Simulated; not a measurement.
The nobelium ion No2+, 100 electrons, occupied as [Rn] 5f14. Method: Dirac Kohn-Sham, B86b exchange with PBE correlation, spin-unpolarised, spherical densities, point nucleus; computed with a radial shooting solver on a logarithmic mesh with Libxc functionals.

Radial electron density D(r) = 4 pi r^2 rho(r):

```
   r/bohr * D(r) (the largest magnitude, 202, reaches the edge; | marks zero)
0.0006608 |      *
0.0007631 |       *
0.0008884 |         *
 0.001026 |           *
 0.001185 |             *
 0.001379 |               *
 0.001593 |                  *
 0.001855 |                     *
 0.002142 |                        *
 0.002493 |                            *
  0.00288 |                               *
 0.003326 |                                  *
 0.003872 |                                      *
 0.004471 |                                         *
 0.005205 |                                           *
 0.006011 |                                             *
 0.006943 |                                             *
 0.008082 |                                             *
 0.009334 |                                            *
  0.01087 |                                          *
  0.01255 |                                        *
  0.01449 |                                       *
  0.01687 |                                       *
  0.01949 |                                         *
  0.02268 |                                            *
   0.0262 |                                                *
   0.0305 |                                                    *
  0.03522 |                                                      *
  0.04068 |                                                     *
  0.04736 |                                                 *
  0.05469 |                                              *
  0.06367 |                                            *
  0.07353 |                                              *
  0.08492 |                                                  *
  0.09886 |                                                      *
   0.1142 |                                                    *
   0.1329 |                                             *
   0.1535 |                                      *
   0.1787 |                                   *
   0.2064 |                                     *
   0.2383 |                                        *
   0.2775 |                                      *
   0.3204 |                               *
    0.373 |                     *
   0.4308 |                *
   0.4975 |              *
   0.5792 |              *
   0.6689 |             *
   0.7787 |           *
   0.8994 |        *
    1.039 |      *
    1.209 |    *
    1.396 |   *
    1.626 | *
    1.877 |*
    2.186 |*
    2.524 *
    2.915 *
    3.394 *
    3.919 *
    4.563 *
    5.269 *
```

D(r) has 5 maxima, at r = 0.00705, 0.0361, 0.102, 0.246, 0.552 bohr, and minima at 0.0155, 0.0632, 0.179, 0.514 bohr, inside which lie 2.13, 10.72, 30.40, 64.21 electrons.

Run time: the calculation behind this needed 0.3 s (wall time) on one thread (processor not recorded).
